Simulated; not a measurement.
Program: an electronic-structure code.

Input:

```yaml
crystal:
  periodic: [false, false, false]
  atoms:
    - { symbol: Ga, position_ang: [0.00012, 0.000206, -0.43904] }
    - { symbol: H, position_ang: [0.00033, -0.000193, 1.134682] }
    - { symbol: H, position_ang: [1.365183, -3.8e-05, -1.224291] }
    - { symbol: H, position_ang: [-1.365171, -3.8e-05, -1.223889] }
    - { symbol: H, position_ang: [-0.000463, 6.4e-05, 4.782538] }
magnetization:
  spin_polarized: true
  initial_magnetization: 1
basis:
  gaussian: { orbitals: def2-SVP }
hamiltonian:
  xc: hf
neb:
  order_check: false
  images: 5
  f_tol: 0.03
  max_iterations: 8
  final_atoms:
    - { symbol: Ga, position_ang: [0.00012772, 1.621e-05, -1.202885] }
    - { symbol: H, position_ang: [-0.00043752, -3.46e-05, 3.73921398] }
    - { symbol: H, position_ang: [1.37674967, 4.806e-05, -1.99627583] }
    - { symbol: H, position_ang: [-1.37651233, 4.8e-05, -1.99624417] }
    - { symbol: H, position_ang: [7.146e-05, -7.667e-05, 4.48619101] }
  initial_path:
    images:
      - { positions_ang: [[0.00012, 0.000206, -0.43904], [0.00033, -0.000193, 1.134682], [1.365183, -3.8e-05, -1.224291], [-1.365171, -3.8e-05, -1.223889], [-0.000463, 6.4e-05, 4.782538]] }
      - { positions_ang: [[8.15e-05, 0.00013889, -0.29269333], [0.00021679, -0.00013159, 1.36312133], [1.36332553, -2.184e-05, -1.07785715], [-1.36331047, -2.184e-05, -1.07759619], [-0.00031436, 3.737e-05, 4.11502533]] }
      - { positions_ang: [[4.3e-05, 7.179e-05, -0.14634667], [0.00010358, -7.019e-05, 1.59156067], [1.36146807, -5.67e-06, -0.93142329], [-1.36144993, -5.67e-06, -0.93130337], [-0.00016572, 1.074e-05, 3.44751267]] }
      - { positions_ang: [[4.51e-06, 4.68e-06, 0.0], [-9.63e-06, -8.78e-06, 1.82], [1.3596106, 1.049e-05, -0.78498944], [-1.3595894, 1.049e-05, -0.78501056], [-1.708e-05, -1.589e-05, 2.78]] }
      - { positions_ang: [[4.558e-05, 8.53e-06, -0.40096167], [-0.00015226, -1.739e-05, 2.45973799], [1.36532363, 2.301e-05, -1.18875157], [-1.36523038, 2.3e-05, -1.1887551], [1.243e-05, -3.615e-05, 3.34873034]] }
      - { positions_ang: [[8.665e-05, 1.237e-05, -0.80192333], [-0.00029489, -2.6e-05, 3.09947599], [1.37103665, 3.554e-05, -1.5925137], [-1.37087135, 3.55e-05, -1.59249963], [4.195e-05, -5.641e-05, 3.91746067]] }
      - { positions_ang: [[0.00012772, 1.621e-05, -1.202885], [-0.00043752, -3.46e-05, 3.73921398], [1.37674967, 4.806e-05, -1.99627583], [-1.37651233, 4.8e-05, -1.99624417], [7.146e-05, -7.667e-05, 4.48619101]] }
  n_images: 5
```

Command:

```bash
$ dft run input.yaml --threads 1 --pin off --max-ram 2048MiB --backend cpu --events-out ev --progress --plain --runs-dir out
```

Question: What happens when this is run?

Answer: The input was rejected before any iteration.

```
Error: YAML parse error: error: line 36 column 3: unknown field `n_images`, expected one of images, spring, climbing, order_check, relax_end_points, f_tol, exx_force_gate, max_iterations, max_displacement, density_extrapolation, optimiser, initial_path, freeze_fraction, magnetization_jump, magnetization_bend, levels_near_fermi, parallel_images, constraints, final_atoms
  --> <input>:36:3
   |
34 |       - { positions_ang: [[8.665e-05, 1.237e-05, -0.80192333], [-0.…
35 |       - { positions_ang: [[0.00012772, 1.621e-05, -1.202885], [-0.0…
36 |   n_images: 5
   |   ^ unknown field `n_images`, expected one of images, spring, climbing, order_check, relax_end_points, f_tol, exx_force_gate, max_iterations, max_displacement, density_extrapolation, optimiser, initial_path, freeze_fraction, magnetization_jump, magnetization_bend, levels_near_fermi, parallel_images, constraints, final_atoms
```

The run behind this (5 atoms in its input) lasted 0.03 s of wall time on one thread of Arm Neoverse N1. The host was shared, and the program was a development build.
